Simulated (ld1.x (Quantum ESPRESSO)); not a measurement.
## Logarithmic derivatives: Cf, PAW

* Element: Cf
* Generator: ld1.x (Quantum ESPRESSO) 7.5
* Type: PAW
* Functional: Wu–Cohen
* Relativity: scalar-relativistic
* Frozen core: [Xe] 4f14 5d10
* Valence charge: 20
* Reference configuration: 5f10 6s2 6p6 6d0.5 7s1.5 7p0
* Partial waves: 6s (bound): rcut 1.65, rcutus 2.00 bohr; 7s (bound): rcut 1.65, rcutus 2.00 bohr; 6p (bound): rcut 2.90, rcutus 3.35 bohr; 7p (bound, empty): rcut 2.90, rcutus 3.35 bohr; 6d (bound): rcut 3.80, rcutus 4.15 bohr; 6d channel at 2.75 Ry: rcut 3.80, rcutus 4.15 bohr; 5f (bound): rcut 0.65, rcutus 0.90 bohr; 5f channel at 1.2 Ry: rcut 0.65, rcutus 0.90 bohr
* Local potential: all-electron potential smoothed inside 1.90 bohr (lloc = -2)
* Core correction: Bessel-smoothed model core, default radius (core density twice the valence density)
* Augmentation charge: PSQ, inside the norm-conserving radii

The phase is arctan(r·u′/u) with u = r·R(r), unwrapped; energies in Ry, scanned from -6 to 5 Ry. A pole is an energy at which the radial function vanishes at the test radius. The pseudo phase is shifted by a multiple of π to meet the all-electron one at the reference energy, and phase errors are pseudo minus all-electron; the curves can meet again beyond the range given. Levels narrower than the energy grid can be missing from the lists of poles. n/a: not evaluated, since a narrow level or a reset projector energy made the automatic matching unsafe.

```json
{"channel": "s", "radius (bohr)": "4.52", "reference energy (Ry)": "-0.29", "poles, all-electron": "0.10, 2.85", "poles, pseudo": "0.10, 2.64", "unbroken range about the reference energy with phases within 0.05 rad": "below 1.1", "phase error 1 Ry above the reference energy (rad)": "-0.004"}
{"channel": "d", "radius (bohr)": "4.52", "reference energy (Ry)": "-0.06", "poles, all-electron": "0.16, 2.18", "poles, pseudo": "0.16, 2.18", "unbroken range about the reference energy with phases within 0.05 rad": "below 3.7", "phase error 1 Ry above the reference energy (rad)": "+0.005"}
{"channel": "f", "radius (bohr)": "4.52", "reference energy (Ry)": "-0.29", "poles, all-electron": "1.61, 4.21", "poles, pseudo": "1.61, 4.21", "unbroken range about the reference energy with phases within 0.05 rad": "n/a", "phase error 1 Ry above the reference energy (rad)": "n/a"}
```

The ghost test of this file was not conclusive. Its overlap operator is not positive definite in a basis up to 400 Ry (lowest eigenvalue p -0.42), so the file is unfit for use: the generalised eigenproblem breaks down once the basis is large enough, and its test numbers describe a broken file.

Phases in the s channel:

| E (Ry) | all-electron | pseudo |
| --- | --- | --- |
| -6.00 | 1.478 | 1.478 |
| -5.48 | 1.473 | 1.473 |
| -4.96 | 1.468 | 1.468 |
| -4.44 | 1.461 | 1.461 |
| -3.92 | 1.453 | 1.453 |
| -3.40 | 1.443 | 1.443 |
| -2.88 | 1.431 | 1.431 |
| -2.36 | 1.413 | 1.413 |
| -1.84 | 1.385 | 1.385 |
| -1.32 | 1.335 | 1.335 |
| -0.80 | 1.188 | 1.187 |
| -0.28 | -0.964 | -0.964 |
| 0.24 | -1.634 | -1.635 |
| 0.76 | -1.847 | -1.852 |
| 1.28 | -3.108 | -3.278 |
| 1.80 | -4.479 | -4.509 |
| 2.32 | -4.641 | -4.662 |
| 2.84 | -4.712 | -4.741 |
| 3.36 | -4.767 | -4.839 |
| 3.88 | -4.838 | -5.774 |
| 4.40 | -5.032 | -7.722 |
| 4.92 | -7.058 | -7.831 |

Run time: the calculation behind this needed 2.5 s (wall time) on one thread (processor not recorded).
